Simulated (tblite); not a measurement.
Compound: C₁₀H₈.
Numbering: `[CH:1]#[C:2][c:3]1[cH:4][cH:5][cH:6][c:7]([CH:8]=[CH2:9])[cH:10]1` (hydrogens: H11 on C1; H12 on C4; H13 on C5; H14 on C6; H15 on C8; H16, H17 on C9; H18 on C10)

Computed geometry: GFN2-xTB, gas phase.

Task: List the bond lengths, angles and torsions at this level.

Result: 
```json
{"bond": "C1≡C2", "length (pm)": "120.0", "order": "triple"}
{"bond": "C2–C3", "length (pm)": "141.7", "order": "single"}
{"bond": "C3–C4", "length (pm)": "139.5", "order": "aromatic"}
{"bond": "C4–C5", "length (pm)": "138.2", "order": "aromatic"}
{"bond": "C5–C6", "length (pm)": "138.3", "order": "aromatic"}
{"bond": "C6–C7", "length (pm)": "139.7", "order": "aromatic"}
{"bond": "C7–C8", "length (pm)": "145.9", "order": "single"}
{"bond": "C8=C9", "length (pm)": "132.7", "order": "double"}
{"bond": "C7–C10", "length (pm)": "139.2", "order": "aromatic"}
{"bond": "C3–C10", "length (pm)": "139.1", "order": "aromatic"}
{"bond": "C1–H11", "length (pm)": "104.9", "order": "single"}
{"bond": "C4–H12", "length (pm)": "108.0", "order": "single"}
{"bond": "C5–H13", "length (pm)": "108.0", "order": "single"}
{"bond": "C6–H14", "length (pm)": "108.1", "order": "single"}
{"bond": "C8–H15", "length (pm)": "108.4", "order": "single"}
{"bond": "C9–H16", "length (pm)": "107.6", "order": "single"}
{"bond": "C9–H17", "length (pm)": "107.7", "order": "single"}
{"bond": "C10–H18", "length (pm)": "107.9", "order": "single"}
```

Orders are formal, as drawn. A selection of angles:
```json
{"angle": "C2–C1–H11", "degrees": "179.8"}
{"angle": "C1–C2–C3", "degrees": "179.4"}
{"angle": "C2–C3–C4", "degrees": "120.3"}
{"angle": "C2–C3–C10", "degrees": "119.7"}
{"angle": "C4–C3–C10", "degrees": "120.0"}
{"angle": "C3–C4–C5", "degrees": "119.5"}
{"angle": "C3–C4–H12", "degrees": "119.7"}
{"angle": "C5–C4–H12", "degrees": "120.8"}
{"angle": "C4–C5–C6", "degrees": "120.4"}
{"angle": "C4–C5–H13", "degrees": "119.8"}
{"angle": "C6–C5–H13", "degrees": "119.9"}
{"angle": "C5–C6–C7", "degrees": "121.0"}
{"angle": "C5–C6–H14", "degrees": "119.7"}
{"angle": "C7–C6–H14", "degrees": "119.3"}
{"angle": "C6–C7–C8", "degrees": "119.0"}
{"angle": "C6–C7–C10", "degrees": "118.4"}
{"angle": "C8–C7–C10", "degrees": "122.6"}
{"angle": "C7–C8–C9", "degrees": "126.4"}
{"angle": "C7–C8–H15", "degrees": "114.6"}
{"angle": "C9–C8–H15", "degrees": "119.0"}
{"angle": "C8–C9–H16", "degrees": "121.3"}
{"angle": "C8–C9–H17", "degrees": "122.8"}
{"angle": "H16–C9–H17", "degrees": "115.9"}
{"angle": "C7–C10–H18", "degrees": "120.5"}
{"angle": "C3–C10–C7", "degrees": "120.8"}
{"angle": "C3–C10–H18", "degrees": "118.7"}
```

Dihedral angles: C6–C7–C8–C9 -169° (antiperiplanar). The mirror-image conformer, all signs reversed, is as good.

The 10 C–C bonds span 1.200 Å (C1≡C2, drawn triple) to 1.459 Å (C7–C8, drawn single), a spread of 0.259 Å. Of the pairs four or more bonds apart, H17···H18 is among the closest relative to their van der Waals radii: 2.17 Å, 90 % of the sum of Bondi's values. The 6-membered ring C3–C4–C5–C6–C7–C10 has internal angles of 118.4° to 121.0° (sum 720°, against 720° for a flat polygon); it is planar, 0.00 Å rms from its mean plane, widest ring torsion 0°.

Its GFN2-xTB frequencies are all real (lowest 40 cm⁻¹). The numbers are those of one conformer.

Wall-clock times with 18 atoms in the input: GFN2-xTB geometry optimisation, 0.86 s; GFN2-xTB harmonic vibrations run, 1.1 s. They ran on one thread of Arm Neoverse N1. Each time covers all that its run computed. The hosts were shared, so the times are rough.
